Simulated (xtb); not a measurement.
xtb input:

```bash
xtb mol.xyz --gfn 1 --sp --chrg 0 --uhf 1
```
mol.xyz:
```
8

C      1.79647733     0.81459944    -0.52030512
C      0.94459623     0.04767789     0.09069946
F      1.29649302    -0.87037724     1.02007405
C     -0.54937082     0.05213057    -0.12917670
F     -1.19998014     0.33698048     1.01157626
F     -0.97533708    -1.15262590    -0.54494571
F     -0.89795292     0.95974355    -1.04807966
H      2.84077769     1.05006467    -0.59493027
```

**Question.** What final total energy does it print?

**Answer.** -27.31720 Eh (GFN1-xTB).
